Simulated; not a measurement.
Q: Species: Bk5+. Configuration: [Rn] 5f6 (the NIST ground configuration). Method: non-relativistic Kohn-Sham, LDA (Slater exchange, Perdew-Wang correlation), spin-unpolarised, spherical densities, point nucleus; relativity is left out, which matters for an element this heavy; computed with a radial shooting solver on a logarithmic mesh with Libxc functionals. Some entries of the table are withheld. Estimate them.

orbital,occ.,eigenvalue (hartree),<1/r> (bohr^-1)
1s,2,-4120.905,96.40
2s,2,-724.5432,22.91
2p,6,-702.5160,22.97
3s,2,(1),9.064
3p,6,-176.6249,9.035
3d,10,-156.1246,8.993
4s,2,-50.33445,4.147
4p,6,(2),(3)
4d,10,-35.54728,3.935
4f,14,-22.10435,3.720
5s,2,-12.81952,1.971
5p,6,-10.74598,1.885
5d,10,(4),1.693
6s,2,(5),0.8805
6p,6,-2.78818,(6)
5f,6,-2.72636,1.286

A: 
(1) 3s eigenvalue (hartree): -187.5614
(2) 4p eigenvalue (hartree): -45.18800
(3) 4p <1/r> (bohr^-1): 4.076
(4) 5d eigenvalue (hartree): -7.06956
(5) 6s eigenvalue (hartree): -3.42913
(6) 6p <1/r> (bohr^-1): 0.8022

Time and hardware: the calculation behind this needed 0.15 s (wall time) on one thread (processor not recorded).
